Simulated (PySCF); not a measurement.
C6H10O, charge -1, doublet, at a GFN2-xTB geometry (a state made from the parent by changing its charge; the spin is typed, not shown lowest) (in this run its highest filled SCF level lies above zero, so its values depend strongly on the basis, on diffuse functions most of all). Base run: MP2/3-21G (PySCF).

PySCF was given this input:
```python
from pyscf import gto, scf, mp

mol = gto.Mole()
mol.atom = '''
    O     2.39776947    0.43521367    0.09774069
    C     1.10754478    0.20299544    0.06731539
    C     0.09634761    1.31715256    0.25994202
    C    -1.18468351    1.02011330   -0.52995696
    C    -1.76663174   -0.32341563   -0.10309212
    C    -0.74732093   -1.43850132   -0.31174654
    C     0.53338526   -1.13963547    0.47799032
    H    -0.19907437    1.45057853    1.32754437
    H     0.53070798    2.26509336   -0.07203351
    H    -1.93388380    1.81155179   -0.37736419
    H    -0.94856821    0.98444114   -1.59742373
    H    -2.68713438   -0.53706999   -0.66539485
    H    -2.03102262   -0.27618323    0.95900636
    H    -1.18467022   -2.40011957   -0.00356403
    H    -0.50536451   -1.50700903   -1.37629905
    H     1.27582020   -1.92352235    0.29972039
    H     0.26918539   -1.18172325    1.56117011
'''
mol.basis = '3-21g'
mol.charge = -1
mol.spin = 1
mol.verbose = 4
mol.build()

mf = scf.UHF(mol)
mf.kernel()

pt = mp.MP2(mf)
pt.kernel()
print('E(MP2) = %.10f' % pt.e_tot)
```

Variants of this job, named by their change:

```
change                         ΔE vs base (kcal/mol)  SCF-reference <S^2>  SCF cycles
-----------------------------  ---------------------  -------------------  ----------
base                                           0.000                0.763          15
charge = 0; multiplicity = 3                   19.36                2.011          15
charge = -1; multiplicity = 6                  416.1                8.775          46
charge = -2; multiplicity = 1                  222.4                0.000          13
charge = -1; multiplicity = 4                  156.4                3.765          21
charge = 1; multiplicity = 2                     ___                  ___          17
charge = 0; multiplicity = 1                  -55.75                0.000          11
```

Task: Some entries are withheld; supply them.

Result: 
- charge = 1; multiplicity = 2, ΔE vs base (kcal/mol): 154.9
- charge = 1; multiplicity = 2, SCF-reference <S^2>: 0.781

Open shells are given as the SCF converged; they aren't shown to be the lowest states, and a large step between rows can be another state.

All states are at the same geometry, so the differences are vertical. Another spin state of an ion may lie lower. Anions depend strongly on diffuse functions, and one that lies above the neutral species isn't bound at this level. A row whose <S^2> is well above S(S+1) is a mixture of spin states.
